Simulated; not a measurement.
Question: All-electron atom: Ac81+ in [He] 2s2 2p4 (the NIST ground configuration). All-electron calculation, Dirac Kohn-Sham, BLYP, spin-unpolarised, spherical densities, finite nucleus; open shells are shared between the two j in proportion to 2j + 1; Fermi nuclear charge, rms radius 5.6697 fm. Program: a radial shooting solver on a logarithmic mesh with Libxc functionals.

Spin-orbit splittings of the eigenvalues, e(l+1/2) - e(l-1/2), with zeta = 2 splitting/(2l+1) and mean radii in bohr:

shell  occ.  splitting (eV)  zeta (eV)  <r> j=l-1/2  <r> j=l+1/2
2p        4               ?          ?      0.04706      0.05635
3p        0           962.6      641.7       0.1306       0.1449

Estimate the 2p splitting.

Answer: 3442 eV (zeta = 2295 eV).

Time and hardware: the run behind this took 0.05 s of wall time on one thread (processor not recorded).
